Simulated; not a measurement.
Reactions of CH$_{7}$Al$_{2}$N, SMILES `[CH3][AlH][NH][AlH2]`.

Calculated with an electronic-structure code (gas phase, PBE0-D4/def2-TZVP geometries, no zero-point term in ΔE). CCSD(T)/CBS is the MP2 limit (def2-TZVPP, def2-QZVPP) plus CCSD(T) − MP2 in def2-TZVPP, frozen cores. This one scheme is used for every species. DFT in def2-TZVPP. B3LYP here is the variant with VWN-RPA as its local correlation; programs differ in this. Triplets are unrestricted, without spin–orbit coupling. def2 core potentials past Kr. For Au outer-core shells are correlated without core-valence functions, which leaves a few kJ/mol of doubt a bond. One conformer a species, not always the lowest.

| reaction | CCSD(T)/CBS(def2) (kJ/mol) |
| --- | --- |
| `[CH3][AlH][NH][AlH2]` + `[SH][Au]` → `C[S][Au]` + `[AlH2][NH][AlH2]` | 60 |
| `[CH3][AlH][NH][AlH2]` + `O[SiH3]` → `[CH3][AlH][O][SiH3]` + `[NH2][AlH2]` | -67 |
| `[CH3][AlH][NH][AlH2]` → `[CH2]` (triplet) + `[AlH2][NH][AlH2]` | ? |
| `[CH3][AlH][NH][AlH2]` + `C=C(C)Cl` → `C=[C](Cl)[AlH][CH3]` + `C[NH][AlH2]` | 147 |
| `[CH3][AlH][NH][AlH2]` + `N=C=O` → `[CH3][AlH][N]=C=O` + `[NH2][AlH2]` | -54 |
| `[CH3][AlH][NH][AlH2]` + `N[Si](O)(F)Cl` → `CN[Si](O)(F)Cl` + `[AlH2][NH][AlH2]` | 86 |
| `[CH3][AlH][NH][AlH2]` + `CBCC` → `CC[BH][AlH][CH3]` + `C[NH][AlH2]` | ? |

(1) Fill in the missing values. (An estimate is asked.)

Largest T1 diagnostic: 0.025, for `[SH][Au]`, so its coupled-cluster energy is less sure.

Answers

(1) The program gave: `[CH3][AlH][NH][AlH2]` → `[CH2]` (triplet) + `[AlH2][NH][AlH2]`: +480.8 kJ/mol; `[CH3][AlH][NH][AlH2]` + `CBCC` → `CC[BH][AlH][CH3]` + `C[NH][AlH2]`: +235.3 kJ/mol.

Wall-clock times of runs on species here (3 to 15 atoms): PBE0-D4/def2-TZVPP single point (17 runs), 0.5 to 6 s each; PBE0-D4/def2-TZVP relaxation (17 runs), 2.4 to 93 s each; MP2/def2-QZVPP single point (13 runs), 4.3 to 42 s each; PBE0-D4/def2-TZVP vibrational analysis (14 runs), 1.9 s to 3.6 min each. They ran on 2 to 4 threads of various AMD EPYC, Arm Neoverse and Intel Xeon processors (where recorded). Some hosts were shared, so the times are rough. The program was a development build.
